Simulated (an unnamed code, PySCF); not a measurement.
System: C3H5O2, net charge 0, doublet state. It need not be the lowest isomer of its formula. 
Coordinates optimised at B3LYP-D3(BJ)/def2-TZVP (unnamed code):
```xyz
10

C     -1.9893     0.0258     0.2244
C     -0.7832     0.4205    -0.5369
C      0.5100    -0.0831     0.0591
O      0.6253    -0.7464     1.0544
O      1.5729     0.3108    -0.6822
H     -1.8982    -0.5695     1.1194
H     -2.9657     0.3352    -0.1176
H     -0.8192     0.0699    -1.5779
H     -0.6937     1.5118    -0.6317
H      2.3661    -0.0420    -0.2496
```
Charge 0, spin multiplicity 2.

Dipole moments at this geometry, in debye (magnitudes).

```json
[
 {"level": "SVWN5/def2-TZVPD", "program": "unnamed code", "dipole (D)": "1.83"},
 {"level": "PBE/def2-TZVPD", "program": "unnamed code", "dipole (D)": "1.76"},
 {"level": "revPBE/def2-TZVPD", "program": "unnamed code", "dipole (D)": "1.74"},
 {"level": "TPSSh/def2-TZVPD", "program": "PySCF", "dipole (D)": "1.74"},
 {"level": "r2SCANh/def2-TZVPD", "program": "unnamed code", "dipole (D)": "1.79"},
 {"level": "r2SCAN0/def2-TZVPD", "program": "unnamed code", "dipole (D)": "1.80"},
 {"level": "HSE06/def2-TZVPD", "program": "unnamed code", "dipole (D)": "1.78"},
 {"level": "CAM-B3LYP/def2-TZVPD", "program": "PySCF", "dipole (D)": "?"},
 {"level": "wB97M-V/def2-TZVPD", "program": "unnamed code", "dipole (D)": "1.79"},
 {"level": "CCSD(T)/aug-cc-pVDZ", "program": "unnamed code", "dipole (D)": "?"}
]
```

### Question
Some entries are withheld; supply them.

### Answer

- CAM-B3LYP/def2-TZVPD, dipole (D): 1.81
- CCSD(T)/aug-cc-pVDZ, dipole (D): 1.66
